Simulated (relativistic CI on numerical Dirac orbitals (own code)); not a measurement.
**Md LXIX: q coefficients and field-shift factors**

These numbers are calculated, not measured: Dirac-Coulomb-Breit CI, separate exchange-only KLI orbitals for each configuration, derivatives by finite differences, unscaled Slater integrals, QED left out (own radial code, finite nucleus).

Configuration list (outside the closed core [Ar] 3d10): 4s2 4p3, 4s2 4p2 4d, 4s 4p4, 4s2 4p 4d2, 4p5, 4s2 4p2 4f, 4s 4p3 4d, 4s2 4p 4f2. Levels of other configurations are missing.

With x = (α/α₀)² − 1 an excitation energy changes as ω = ω₀ + qx; K = 2q/ω₀ is the relative enhancement. Terms are leading LS components, so labels can repeat. The field-shift factor is F = δν/δ⟨r²⟩ for the transition from the lowest level.

Lowest level 4s2 4p3 2P°_3/2.

| Level | ω₀ (cm⁻¹) | q (cm⁻¹) | F (GHz/fm²) |
| --- | --- | --- | --- |
| 4s2 4p2 4d 2D_3/2 | 2082233 | 156800 | 174 |
| 4s2 4p2 4d 2D_5/2 | 3002595 | 1.036e+06 | 247 |
| 4s2 4p3 4S°_3/2 | 4112210 | 6.367e+06 | -5730 |
| 4s2 4p3 2D°_5/2 | 4176882 | 6.347e+06 | -5730 |
| 4s2 4p3 2P°_1/2 | 4266640 | 6.363e+06 | -5720 |
| 4s2 4p2 4f 2F°_5/2 | 5226165 | 1.057e+06 | 357 |
| 4s2 4p2 4f 2F°_7/2 | 5509175 | 1.296e+06 | 445 |
| 4s 4p4 4P_5/2 | 5604114 | 6.802e+06 | -35600 |
| 4s 4p4 2S_1/2 | 5809511 | 6.801e+06 | -34500 |
| 4s 4p4 2P_3/2 | 5822829 | 6.766e+06 | -32600 |
| 4s2 4p2 4d 4F_5/2 | 6183388 | 6.515e+06 | -5570 |
| 4s2 4p2 4d 4D_1/2 | 6195701 | 6.523e+06 | -5620 |
| 4s2 4p2 4d 4F_3/2 | 6198309 | 6.527e+06 | -6100 |

At this charge energies of transitions that change n are usually good to better than 1 %, and those within a shell (Δn = 0) to a few per cent.

Question: Which transition from the lowest level has the largest |K|?

Answer: 4s2 4p3 4S°_3/2 at 4112210 cm⁻¹, K = 3.1.
